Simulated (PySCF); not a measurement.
Heteronuclear NMR

Geometry:
```json
{"atom": "Br1", "x (Å)": "2.670", "y (Å)": "-1.714", "z (Å)": "-0.729"}
{"atom": "C2", "x (Å)": "1.089", "y (Å)": "-0.792", "z (Å)": "-0.228"}
{"atom": "C3", "x (Å)": "0.776", "y (Å)": "0.384", "z (Å)": "-0.897"}
{"atom": "C4", "x (Å)": "-0.379", "y (Å)": "1.039", "z (Å)": "-0.513"}
{"atom": "C5", "x (Å)": "-1.157", "y (Å)": "0.501", "z (Å)": "0.503"}
{"atom": "C6", "x (Å)": "-0.737", "y (Å)": "-0.679", "z (Å)": "1.092"}
{"atom": "N7", "x (Å)": "0.373", "y (Å)": "-1.321", "z (Å)": "0.733"}
{"atom": "H8", "x (Å)": "1.416", "y (Å)": "0.762", "z (Å)": "-1.684"}
{"atom": "H9", "x (Å)": "-0.669", "y (Å)": "1.962", "z (Å)": "-1.003"}
{"atom": "H10", "x (Å)": "-2.068", "y (Å)": "0.984", "z (Å)": "0.831"}
{"atom": "H11", "x (Å)": "-1.313", "y (Å)": "-1.139", "z (Å)": "1.889"}
```

One conformer, in vacuum, no relativistic terms. Geometry: PBE0-D3(BJ)/def2-TZVP; NMR shieldings at B97-2/pcSseg-2/GIAO; PySCF 2.14.0 with density-fitted response routines.

Predict the 15N NMR data.

Answers


| atoms | environment | σ (ppm) | δ (ppm) |
| --- | --- | --- | --- |
| N7 | pyridine-type ring nitrogen | -89.9 | -67.0 |

Shieldings were converted by a linear fit to measured shifts: 15N (scatter 6.4 ppm rms vs CH3NO2, solution or neat liquid). A few per cent of atoms miss by over 2 rms, more outside the fitted compound classes.

On a 600 MHz spectrometer 15N resonates near 60.8 MHz, so 1 ppm is 60.8 Hz.

Relativistic effects, spin–orbit coupling among them, are left out; they matter for Br and for the light atoms bonded to it.

Cost: the B97-2/pcSseg-2 NMR shielding run behind this (11 atoms in its input) took 54 s on one thread of Arm Neoverse V1, with a peak memory of 1.6 GiB. The host was shared with other jobs, which can slow a run.
